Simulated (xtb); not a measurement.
H$_{4}$Al$_{2}$F$_{2}$, singlet, at a GFN2-xTB geometry (such geometries of metal compounds can be far from the true shape); xtb 6.7.1 with GFN0-xTB.

The xtb input:
```
$ xtb mol.xyz --gfn 0 --ohess --json

# file mol.xyz
8

Al     1.40167045    -0.00164256    -0.00836067
Al    -1.40167045     0.00164256     0.00836067
F      0.00129177     1.17161167    -0.01361247
H      2.06132009     0.01364526     1.37004547
H      2.04479231    -0.01845706    -1.39453758
F     -0.00129177    -1.17161167     0.01361247
H     -2.04479231     0.01845706     1.39453758
H     -2.06132009    -0.01364526    -1.37004547
```

**Question.** Write the output that xtb gives for this input, abridged.

**Answer.** 
```
   ID    Z sym.   atoms
    1   13 Al     1, 2
    2    9 F      3, 6
    3    1 H      4, 5, 7, 8

           -------------------------------------------------
          |                Calculation Setup                |
           -------------------------------------------------

           -------------------------------------------------
          |                 G F N 0 - x T B                 |
           -------------------------------------------------

          ...................................................
          :                      SETUP                      :
          :.................................................:
          :  # basis functions                  36          :
          :  # atomic orbitals                  34          :
          :  # shells                           18          :
          :  # electrons                        24          :
          :  electronic temp.          300.0000000     K    :
          :  accuracy                    1.0000000          :
          :  -> integral cutoff          0.2500000E+02      :
          :  -> integral neglect         0.1000000E-07      :
          ...................................................

         :::::::::::::::::::::::::::::::::::::::::::::::::::::
         ::                     SUMMARY                     ::
         :::::::::::::::::::::::::::::::::::::::::::::::::::::
         :: total energy             -12.891236929498 Eh    ::
         :: gradient norm              0.024955855781 Eh/a0 ::
         :: HOMO-LUMO gap              6.296048462019 eV    ::
         ::.................................................::
         :: H0 energy                -12.849676763211 Eh    ::
         :: repulsion energy           0.044757912404 Eh    ::
         :: electrostat energy        -0.084819611368 Eh    ::
         :: -> Gsolv                   0.000000000000 Eh    ::
         ::    -> Gsasa                0.000000000000 Eh    ::
         ::    -> Gshift               0.000000000000 Eh    ::
         :: dispersion energy         -0.001498467323 Eh    ::
         :: short-range corr.          0.000000000000 Eh    ::
         :: add. restraining           0.000000000000 Eh    ::
         :: total charge               0.000000000000 e     ::
         :::::::::::::::::::::::::::::::::::::::::::::::::::::

      -----------------------------------------------------------
     |                   =====================                   |
     |                        A N C O P T                        |
     |                   =====================                   |
     |               Approximate Normal Coordinate               |
     |                Rational Function Optimizer                |
      -----------------------------------------------------------
      -----------------------------------------------------------
     |                   =====================                   |
     |                        A N C O P T                        |
     |                   =====================                   |
     |               Approximate Normal Coordinate               |
     |                Rational Function Optimizer                |
      -----------------------------------------------------------

          ...................................................
          :                      SETUP                      :
          :.................................................:
          :   optimization level            normal          :
          :   max. optcycles                   200          :
          :   ANC micro-cycles                  20          :
          :   degrees of freedom                18          :
          :.................................................:
          :   RF solver                   davidson          :
          :   write xtbopt.log                true          :
          :   linear?                        false          :
          :   energy convergence         0.5000000E-05 Eh   :
          :   grad. convergence          0.1000000E-02 Eh/α :
          :   maxmium RF displ.          1.0000000          :
          :   Hlow (freq-cutoff)         0.1000000E-01      :
          :   Hmax (freq-cutoff)         5.0000000          :
          :   S6 in model hess.         20.0000000          :
          ...................................................

generating ANC from exact Hessian ...
Using Lindh-Hessian (1995)
 Shifting diagonal of input Hessian by    7.9966774584728853E-003
 Lowest  eigenvalues of input Hessian
    0.000000    0.000000    0.000000    0.000000    0.000000    0.000000
    0.010000    0.014504    0.020821    0.021400    0.028892    0.032208
    0.032245    0.033489    0.048775    0.086091    0.220405    0.228871
 Highest eigenvalues
    0.522411    0.524341    0.662993    0.740507    0.817182    0.944779

........................................................................
.............................. CYCLE    1 ..............................
........................................................................
 * total energy  :   -12.8912369 Eh     change        0.0000000E+00 Eh
   gradient norm :     0.0249559 Eh/α   predicted     0.0000000E+00 (   0.00%)
   displ. norm   :     0.3193532 α      lambda       -0.3658881E-02
   maximum displ.:     0.3082696 α      in ANC's #4, #10, #12, ...

........................................................................
.............................. CYCLE    2 ..............................
........................................................................
 * total energy  :   -12.8941140 Eh     change       -0.2877112E-02 Eh
   gradient norm :     0.0185785 Eh/α   predicted    -0.2016021E-02 ( -29.93%)
   displ. norm   :     0.3478066 α      lambda       -0.2599252E-02
   maximum displ.:     0.3347044 α      in ANC's #4, #10, #12, ...

........................................................................
[...]
 * total energy  :   -12.8955459 Eh     change       -0.1431880E-02 Eh
 * total energy  :   -12.8956200 Eh     change       -0.7412372E-04 Eh
 * total energy  :   -12.8956480 Eh     change       -0.2791492E-04 Eh
 * total energy  :   -12.8956516 Eh     change       -0.3667084E-05 Eh
   *** GEOMETRY OPTIMIZATION CONVERGED AFTER 6 ITERATIONS ***
         :: total energy             -12.895651627204 Eh    ::
[...]
largest (>0.10) Wiberg bond orders for each atom

 ---------------------------------------------------------------------------
     #   Z sym  total        # sym  WBO       # sym  WBO       # sym  WBO
 ---------------------------------------------------------------------------
     1  13 Al   2.931 --     5 H    0.884     4 H    0.884     6 F    0.536
                             3 F    0.536
     2  13 Al   2.931 --     7 H    0.884     8 H    0.884     3 F    0.536
                             6 F    0.536
     3   9 F    1.108 --     2 Al   0.536     1 Al   0.536
     4   1 H    0.895 --     1 Al   0.884
     5   1 H    0.895 --     1 Al   0.884
     6   9 F    1.108 --     1 Al   0.536     2 Al   0.536
     7   1 H    0.895 --     2 Al   0.884
     8   1 H    0.895 --     2 Al   0.884
 ---------------------------------------------------------------------------

Topologies differ in total number of bonds
Writing topology from bond orders to xtbtopo.mol

 dipole moment from electron density (au)
     X       Y       Z
   0.0000   0.0000  -0.0000  total (Debye):    0.000

           -------------------------------------------------
          |               Frequency Printout                |
           -------------------------------------------------
 projected vibrational frequencies (cm⁻¹)
eigval :       -0.00    -0.00    -0.00     0.00     0.00     0.00
eigval :      101.43   237.30   343.96   347.45   362.67   365.67
eigval :      375.06   408.44   436.47   451.27   451.73   542.57
eigval :      652.51   653.63  1760.06  1761.92  1803.32  1803.92
 reduced masses (amu)
   1: 22.04   2: 22.57   3: 21.94   4: 19.03   5: 20.56   6: 22.34   7: 15.17   8: 23.27
   9:  5.15  10:  1.01  11: 18.83  12:  7.94  13:  3.13  14:  2.03  15: 22.23  16:  6.45
  17: 22.03  18: 21.31  19:  1.84  20:  2.01  21:  2.15  22:  2.15  23:  1.41  24:  1.40
 IR intensities (km·mol⁻¹)
   1:  0.00   2:  0.00   3:  0.00   4:  0.00   5:  0.00   6:  0.00   7:  3.54   8:  0.00
   9:  0.00  10:  0.00  11:  0.00  12:  0.82  13:  0.00  14:  2.06  15:  6.86  16:  0.00
  17:  1.16  18:  0.00  19:  3.88  20:  0.00  21: 18.37  22:  0.00  23:  0.00  24: 37.77
 Raman intensities (Ä⁴*amu⁻¹)
   1:  0.00   2:  0.00   3:  0.00   4:  0.00   5:  0.00   6:  0.00   7:  0.00   8:  0.00
   9:  0.00  10:  0.00  11:  0.00  12:  0.00  13:  0.00  14:  0.00  15:  0.00  16:  0.00
  17:  0.00  18:  0.00  19:  0.00  20:  0.00  21:  0.00  22:  0.00  23:  0.00  24:  0.00
 output can be read by thermo (or use thermo option).
 writing <g98.out> molden fake output.
 recommended (thermochemical) frequency scaling factor: 1.0
           -------------------------------------------------
          |             Thermodynamic Functions             |
           -------------------------------------------------

d2h symmetry found (for desy threshold:  0.10E+00) used in thermo

          ...................................................
          :                      SETUP                      :
          :.................................................:
          :  # frequencies                          18      :
          :  # imaginary freq.                       0      :
          :  linear?                             false      :
          :  only rotor calc.                    false      :
          :  symmetry                              d2h      :
          :  rotational number                       4      :
          :  scaling factor                  1.0000000      :
          :  rotor cutoff                   50.0000000 cm⁻¹ :
          :  imag. cutoff                  -20.0000000 cm⁻¹ :
          :.................................................:

    mode    ω/cm⁻¹     T·S(HO)/kcal·mol⁻¹    T·S(FR)/kcal·mol⁻¹   T·S(vib)
   ------------------------------------------------------------------------
       1    101.43    -1.02164 ( 94.42%)    -0.84658 (  5.58%)    -1.01188
       2    237.30    -0.54354 ( 99.80%)    -0.59504 (  0.20%)    -0.54364
   ------------------------------------------------------------------------

   temp. (K)  partition function   enthalpy   heat capacity  entropy
                                   cal/mol     cal/K/mol   cal/K/mol   J/K/mol
 298.15  VIB   19.9                 2863.494     20.125     15.518
         ROT  0.212E+05              888.752      2.981     22.778
         INT  0.422E+06             3752.247     23.106     38.296
         TR   0.910E+27             1481.254      4.968     39.578
         TOT                        5233.5005    28.0739    77.8740   325.8247

       T/K    H(0)-H(T)+PV         H(T)/Eh          T*S/Eh         G(T)/Eh
   ------------------------------------------------------------------------
    298.15    0.834011E-02    0.376359E-01    0.370004E-01    0.635503E-03
   ------------------------------------------------------------------------

         :::::::::::::::::::::::::::::::::::::::::::::::::::::
         ::                  THERMODYNAMIC                  ::
         :::::::::::::::::::::::::::::::::::::::::::::::::::::
         :: total free energy         -12.895016123889 Eh   ::
         ::.................................................::
         :: total energy              -12.895651627204 Eh   ::
         :: zero point energy           0.029295829127 Eh   ::
         :: G(RRHO) w/o ZPVE           -0.028660325812 Eh   ::
         :: G(RRHO) contrib.            0.000635503315 Eh   ::
         :::::::::::::::::::::::::::::::::::::::::::::::::::::

optimized geometry written to: xtbopt.xyz

           -------------------------------------------------
          | TOTAL ENERGY              -12.895651627204 Eh   |
          | TOTAL ENTHALPY            -12.858015684173 Eh   |
          | TOTAL FREE ENERGY         -12.895016123889 Eh   |
          | GRADIENT NORM               0.000274148060 Eh/α |
          | HOMO-LUMO GAP               6.430650060493 eV   |
           -------------------------------------------------

normal termination of xtb
```
